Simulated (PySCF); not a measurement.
**C2H6B3N3**

The system: C2H6B3N3, a molecule; neutral, singlet. The structure, one conformer, was relaxed in the gas phase by PBE0-D3(BJ)/def2-SVP. No frequency run checks that it is a minimum.

SMILES: C#CN1BNBNB1

Coordinates in Å:
```
B1     -0.784    0.077   -1.004
N2     -0.864   -1.339   -0.977
B3     -0.183   -2.146   -0.018
N4      0.613   -1.464    0.951
B5      0.748   -0.052    0.998
N6      0.036    0.724    0.001
C7      0.139    2.075    0.010
C8      0.234    3.281    0.018
H9     -1.368    0.739   -1.823
H10    -1.436   -1.795   -1.676
H11    -0.276   -3.350   -0.025
H12     1.106   -2.010    1.645
H13     1.423    0.502    1.826
H14     0.312    4.351    0.025
```

Shieldings: GIAO PBE0/pcSseg-1. Shifts are against computed references at the same level: C TMS (σ 184.4 ppm), H TMS (σ 31.27 ppm). Core levels by delta-SCF with SCAN, pcX-2 on the ionised atom and pcseg-1 elsewhere, spin-free X2C; from the vacuum level, for chosen atoms.

Q: Give the shieldings and core levels atom by atom.

A: 
```
  atoms  bonded to  σ (ppm)  δ (ppm)  core level (eV)
  B1 B5  2 N + 1 H     69.5        -                -
  N2 N4  2 B + 1 H    119.2        -        1s 405.00
     B3  2 N + 1 H     73.2        -                -
     N6  2 B + 1 C    124.0        -        1s 405.63
     C7  1 C + 1 N     96.7     87.7                -
     C8  1 C + 1 H    132.4     52.0                -
 H9 H13        1 B    26.20     5.07                -
H10 H12        1 N    25.53     5.73                -
    H11        1 B    26.54     4.72                -
    H14        1 C    29.25     2.02                -
```

Values are those of this one static structure; atoms that internal rotation interchanges would show their mean in an NMR spectrum.

Core levels of B3, B5, C7 are left out, their hole states being strongly spin-contaminated.

Q: Which of N2, N6 holds its core electrons tightest, and by how much against the loosest?

A: N6 (bonded to 2 B + 1 C), by 0.63 eV over N2 (bonded to 2 B + 1 H).

Q: By CAM-B3LYP/def2-SVPD (TDDFT singlets, Tamm-Dancoff triplets, ionisation by delta-SCF), where does absorption start, and what does vertical ionisation take?

A: The lowest singlet lies at 6.11 eV (f 0.209), the lowest triplet at 5.07 eV; vertical ionisation takes 9.02 eV.

Run times: 3 timed runs behind this (inputs of 14 atoms) took 27 s to 2.1 min of wall time each, on one thread of Arm Neoverse V1. For example: PBE0/pcSseg-1 NMR shielding, 27 s; TDDFT CAM-B3LYP/def2-SVPD, 2.1 min. The times give a sense of scale, and aren't a controlled comparison. The hosts were shared with other jobs, which can slow a run.
